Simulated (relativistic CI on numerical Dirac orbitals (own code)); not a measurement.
Slater and spin-orbit integrals, Lv46+

These numbers are calculated, not measured: Dirac-Coulomb-Breit CI, orbitals from a KLI potential per configuration, model QED, unscaled Slater integrals (own radial code, finite nucleus).

Slater integrals F^k, G^k are unscaled and averaged over j, outside the closed core [Kr] 4d10 4f14; ζ comes from projecting the Hamiltonian with its Breit term on Σ l·s of the shell.

- 5s2 5p6 5d2: F^2(5d,5d) = 212710, F^4(5d,5d) = 147650, ζ(5d) = 165230 cm⁻¹; <r>(5d) = 0.4826, <r^2>(5d) = 0.2625 (bohr units).
- 5s2 5p6 5d 5f: ζ(5d) = 165430, F^2(5d,5f) = 206720, F^4(5d,5f) = 142060, G^1(5d,5f) = 251930, G^3(5d,5f) = 164030, G^5(5d,5f) = 121030, ζ(5f) = 32321 cm⁻¹; <r>(5d) = 0.4826, <r^2>(5d) = 0.2626, <r>(5f) = 0.4964, <r^2>(5f) = 0.2797 (bohr units).
- 5s2 5p5 5d3: ζ(5p) = 1.7623e+06, F^2(5d,5d) = 212790, F^4(5d,5d) = 147700, F^2(5p,5d) = 217930, G^1(5p,5d) = 263640, G^3(5p,5d) = 169300, ζ(5d) = 165810 cm⁻¹; <r>(5p) = 0.4458, <r^2>(5p) = 0.2238, <r>(5d) = 0.4823, <r^2>(5d) = 0.2623 (bohr units).

**Question.** Give the Racah parameters of the d shell in 5s2 5p6 5d2.

**Answer.** B = F²/49 − 5F⁴/441 = 2667 cm⁻¹ and C = 35F⁴/441 = 11718 cm⁻¹.

Averages of the first 10 configurations, taken without configuration mixing, which lowers the lowest level and can move excited configurations by several eV; other configurations of the list can lie among them:

```tsv
Configuration	Parity	States	Average energy above the lowest level (eV)
5s2 5p6 5d2	even	45	65.9
5s2 5p6 5d 5f	odd	140	326.9
5s2 5p5 5d3	odd	720	391.9
5s2 5p6 5d 5g	even	180	561.5
5s2 5p6 5d 6s	even	20	414.0
5s2 5p5 5d2 5f	even	3780	650.8
5s 5p6 5d3	even	240	741.9
5s2 5p6 5f 6s	odd	28	676.2
5s2 5p5 5d2 5g	odd	4860	885.7
5s2 5p6 5d 6p	odd	60	575.1
```

Cost: the run behind this needed 2.1 s on one thread of Arm Neoverse V1. The host was shared, so the time is rough.
